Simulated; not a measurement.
# What each rung costs, and what it gives

Saddle point of CH₇GaOSi, singlet (CH₇GaOSi ([CH3][Ga]([OH])[SiH3]) → CH₃GaO ([CH3][Ga][O]) + SiH₄; bonds formed: Si2–H4; bonds broken: Ga1–Si2, O3–H4), PBE0-D4/def2-TZVP structure:

Ga1  (-0.528, 0.875, -0.705)
Si2  (1.749, -0.858, -0.022)
O3  (0.564, 1.365, -1.907)
H4  (1.275, 0.389, -1.184)
C5  (-1.987, 0.557, 0.512)
H6  (2.914, -0.423, 0.799)
H7  (0.696, -1.247, 0.986)
H8  (2.096, -2.131, -0.715)
H9  (-2.826, 1.212, 0.273)
H10  (-1.652, 0.747, 1.532)
H11  (-2.301, -0.485, 0.431)
(Å)

Barriers are electronic and count from the start structure reached by relaxing down the imaginary mode.

Basis: as named in each row; cores frozen in the correlated methods. Filled d shells of the heavier atoms are correlated. The def2 sets are not built for correlating such inner shells, so the correlated values are less sure here. B3LYP uses VWN-RPA correlation. Extrapolation: Hartree–Fock as exp(−7.88 √X), correlation as X^−2.97.

Times are rough, for one single point on 8 threads of a shared host (Arm Neoverse V2).

The estimate by CCSD(T) at an estimated basis limit (MP2 extrapolated from triple and quadruple zeta, plus CCSD(T) − MP2 in triple zeta) is 299.1 kJ/mol.

| method | basis | time (s) | barrier (kJ/mol) | method less estimate |
| --- | --- | --- | --- | --- |
| HF | STO-3G | under 1 | 470.5 | 171.4 |
| SPW92 | def2-SVP | under 1 | 249.5 | -49.6 |
| PBE-D4 | def2-SVP | under 1 | 256.9 | -42.2 |
| B3LYP-D4 | 6-31G | under 1 | 293.6 | -5.4 |
| PBE-D4 | STO-3G | under 1 | 204.8 | -94.3 |
| PBE0-D4 | def2-SVP | under 1 | 297.5 | -1.6 |
| SPW92 | def2-TZVPP | under 1 | 249.2 | -49.9 |
| PBE-D4 | def2-TZVPP | 1 | 256.2 | -42.9 |
| BLYP-D4 | def2-TZVPP | 1 | 259.6 | -39.4 |
| B3LYP-D4 | def2-TZVPP | 2 | 289.6 | -9.5 |
| BHLYP-D4 | def2-TZVPP | 2 | 329.5 | 30.4 |
| PBE0-D4 | def2-TZVPP | 2 | 292.5 | -6.6 |
| CAM-B3LYP-D4 | def2-TZVPP | 2 | 304.3 | 5.3 |
| r2SCAN-D4 | def2-TZVPP | 2 | 279.6 | -19.5 |
| r2SCAN0-D4 | def2-TZVPP | 3 | 306.2 | 7.1 |
| wB97M-V | def2-SVP | 3 | 308.8 | 9.7 |
| RPA on PBE | def2-TZVPP | 3 | 288.9 | -10.2 |
| PBE-QIDH | def2-TZVPP | 3 | 304.6 | 5.5 |
| B2PLYP | def2-TZVPP | 3 | 287.7 | -11.3 |
| CCSD(T) | def2-SVP | 4 | 309.7 | 10.6 |
| wB97X-V | def2-TZVPP | 4 | 308.7 | 9.6 |
| wB97M-V | def2-TZVPP | 4 | 303.9 | 4.8 |
| B97M-V | def2-TZVPP | 5 | 286.7 | -12.3 |
| MP2 | def2-QZVPP | 13 | 285.2 | -13.8 |
| CCSD(T) | def2-TZVPP | 90 | 299.5 | 0.4 |

All methods are single points on the PBE0-D4 structures.

T1 diagnostic: at most 0.023.

Labels in which every atom is bracketed show which atoms are joined, not bond orders.
